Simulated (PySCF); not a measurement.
PySCF was given this input:
```python
from pyscf import gto, scf, mp

mol = gto.Mole()
mol.atom = '''
    C    -0.011093   -0.010052    0.658198
    Cl    0.000761    1.668324   -0.051984
    Cl    1.445327   -0.832289   -0.065826
    Cl   -1.442173   -0.832488   -0.114495
'''
mol.basis = 'cc-pvdz'
mol.charge = -1
mol.spin = 0
mol.verbose = 4
mol.build()

mf = scf.RHF(mol)
mf.kernel()

pt = mp.MP2(mf, frozen=16)
pt.kernel()
print('E(MP2) = %.10f' % pt.e_tot)
```

### Question
Give the SCF-reference HOMO-LUMO gap at the level MP2/cc-pVDZ (PySCF).

### Answer
12.68 eV. The anion's LUMO lies above zero, so it is unbound and its energy is set by the basis, which has no diffuse functions. Adding them would shrink this gap.

### Question
What SCF-reference Mulliken (on the basis functions themselves) charges in atom order does MP2/cc-pVDZ give?

### Answer
C1 -0.24, Cl2 -0.25, Cl3 -0.25, Cl4 -0.25

### Question
Give the MP2 correlation energy at the level MP2/cc-pVDZ.

### Answer
-0.5434 Eh

### Question
Predict the total energy from MP2/cc-pVDZ.

### Answer
-1416.883958 Ha
